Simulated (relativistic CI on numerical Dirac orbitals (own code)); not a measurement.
## Line list: Electric-dipole lines, Es⁸⁰⁺

Computed by Dirac-Coulomb-Breit CI, separate exchange-only KLI orbitals for each configuration, QED by a radiative potential, unscaled Slater integrals (own radial code, finite nucleus).

Configurations in the expansion (outside the closed core [Ne]): 3s²3p⁶3d, 3s²3p⁵3d², 3s3p⁶3d², 3s²3p⁶4s, 3s²3p⁶4p, 3s²3p⁶4d, 3s²3p⁵3d4s, 3s²3p⁶4f, 3s²3p⁵3d4p, 3p⁶3d³, 3p⁵3d⁴, 3p⁵3d³4s. Double excitations out of closed p, d and f shells are left out; levels of such configurations are missing from the list, as are those of other unlisted configurations, and high levels can miss mixing partners. These lack a partner that the ground configuration has and come out too high: 3s²3p⁵3d4p.

| λ vac (nm) | Lower | Upper | A (s⁻¹) | log gf | S velocity/length |
| --- | --- | --- | --- | --- | --- |
| 0.23527 | 3s²3p⁶3d ²D3/2 [1] | 3s²3p⁶4f ²F°5/2 [143] | 7.32e+14 | 0.56 | 0.96 |
| 0.24707 | 3s²3p⁶3d ²D5/2 [2] | 3s²3p⁶4f ²F°7/2 [144] | 7.44e+14 | 0.74 | 0.96 |
| 0.27444 | 3s²3p⁶3d ²D5/2 [2] | 3s²3p⁶4p ²P°3/2 [93] | 1.19e+14 | -0.27 | 0.97 |
| 0.27467 | 3s²3p⁶3d ²D5/2 [2] | 3s²3p⁵3d4s ²D°5/2 [92] | 1.06e+14 | -0.14 | 0.96 |
| 0.27526 | 3s²3p⁶3d ²D3/2 [1] | 3s²3p⁵3d4s ²D°3/2 [73] | 1.31e+14 | -0.22 | 0.96 |
| 0.27541 | 3s²3p⁶3d ²D3/2 [1] | 3s²3p⁵3d4s ²F°5/2 [72] | 7.85e+13 | -0.27 | 0.96 |
| 0.27579 | 3s²3p⁶3d ²D3/2 [1] | 3s²3p⁵3d4s ²F°5/2 [71] | 6.54e+13 | -0.35 | 0.96 |
| 0.27611 | 3s²3p⁶3d ²D5/2 [2] | 3s²3p⁵3d4s ²F°7/2 [87] | 1.11e+14 | 0.01 | 0.96 |
| 0.64625 | 3s²3p⁶3d ²D3/2 [1] | 3s²3p⁵3d² ²D°3/2 [34] | 6.77e+13 | 0.23 | 0.90 |
| 0.64756 | 3s²3p⁶3d ²D3/2 [1] | 3s²3p⁵3d² ²P°1/2 [33] | 3.40e+13 | -0.37 | 0.90 |
| 0.64761 | 3s²3p⁶3d ²D5/2 [2] | 3s²3p⁵3d² ²P°3/2 [43] | 4.47e+13 | 0.05 | 0.90 |
| 0.65078 | 3s²3p⁶3d ²D5/2 [2] | 3s²3p⁵3d² ²F°7/2 [41] | 4.08e+13 | 0.32 | 0.91 |
| 0.65274 | 3s²3p⁶3d ²D5/2 [2] | 3s²3p⁵3d² ²D°5/2 [40] | 4.34e+13 | 0.22 | 0.90 |
| 0.67043 | 3s²3p⁶3d ²D3/2 [1] | 3s²3p⁵3d² ⁴G°5/2 [32] | 1.03e+13 | -0.38 | 0.90 |
| 0.67320 | 3s²3p⁵3d² ²H°11/2 [12] | 3s3p⁶3d² ²G9/2 [54] | 4.34e+13 | 0.47 | 0.96 |
| 0.67462 | 3s²3p⁵3d² ⁴F°5/2 [5] | 3s3p⁶3d² ⁴F5/2 [44] | 1.89e+13 | -0.11 | 0.96 |
| 0.67508 | 3s²3p⁵3d² ²G°7/2 [6] | 3s3p⁶3d² ⁴F5/2 [44] | 4.77e+13 | 0.29 | 0.96 |
| 0.67551 | 3s²3p⁵3d² ⁴G°11/2 [23] | 3s3p⁶3d² ⁴F9/2 [59] | 4.30e+13 | 0.47 | 0.96 |
| 0.67593 | 3s²3p⁵3d² ²F°7/2 [26] | 3s3p⁶3d² ²D5/2 [60] | 4.16e+13 | 0.23 | 0.97 |
| 0.67623 | 3s²3p⁵3d² ⁴D°3/2 [3] | 3s3p⁶3d² ⁴F3/2 [42] | 2.67e+13 | -0.13 | 0.96 |
| 0.67632 | 3s²3p⁵3d² ⁴G°9/2 [9] | 3s3p⁶3d² ⁴F7/2 [51] | 4.26e+13 | 0.37 | 0.96 |
| 0.67676 | 3s²3p⁵3d² ⁴F°7/2 [10] | 3s3p⁶3d² ⁴F5/2 [52] | 2.83e+13 | 0.07 | 0.96 |
| 0.67735 | 3s²3p⁵3d² ²P°3/2 [7] | 3s3p⁶3d² ⁴P1/2 [45] | 6.64e+13 | -0.04 | 0.96 |
| 0.68000 | 3s²3p⁵3d² ⁴F°5/2 [5] | 3s3p⁶3d² ⁴F3/2 [42] | 2.47e+13 | -0.16 | 0.96 |
| 0.68301 | 3s²3p⁵3d² ²G°9/2 [18] | 3s3p⁶3d² ²G9/2 [54] | 2.00e+13 | 0.15 | 0.99 |
| 1.6526 | 3s²3p⁶3d ²D5/2 [2] | 3s²3p⁵3d² ²P°3/2 [31] | 4.25e+12 | -0.16 | 0.77 |
| 1.6581 | 3s²3p⁶3d ²D5/2 [2] | 3s²3p⁵3d² ²D°5/2 [30] | 5.40e+12 | 0.13 | 0.79 |
| 1.6632 | 3s²3p⁶3d ²D3/2 [1] | 3s²3p⁵3d² ²F°5/2 [21] | 4.60e+12 | 0.06 | 0.80 |
| 1.6802 | 3s²3p⁶3d ²D3/2 [1] | 3s²3p⁵3d² ²D°3/2 [20] | 4.05e+12 | -0.16 | 0.78 |
| 1.7257 | 3s²3p⁶3d ²D5/2 [2] | 3s²3p⁵3d² ²F°7/2 [28] | 1.52e+12 | -0.27 | 0.79 |

Terms are leading LS components. Brackets give the number of a level in order of energy, since labels repeat. The list gives strong lines, with weight on those to low levels, among the lowest 200 of 570 levels, so that lines to higher ones, which can be the strongest, are missing. Levels whose partners in the same complex of configurations lie outside the list can be far off, and so can their lines. Rates are taken at the computed energies, electric ones in the length gauge. A velocity-to-length ratio far from 1 marks an uncertain rate.

At this charge energies of transitions that change n are usually good to better than 1 %, and those within a shell (Δn = 0) to a few per cent.

LS names give the leading component of a level, which can be under half, so a name can repeat, a term be missing and a line seem to break the LS rules.

The run behind this took 0.64 s (wall time) on one thread of Intel Xeon Platinum 8375C (Ice Lake). The host was shared with other jobs, which can slow a run.
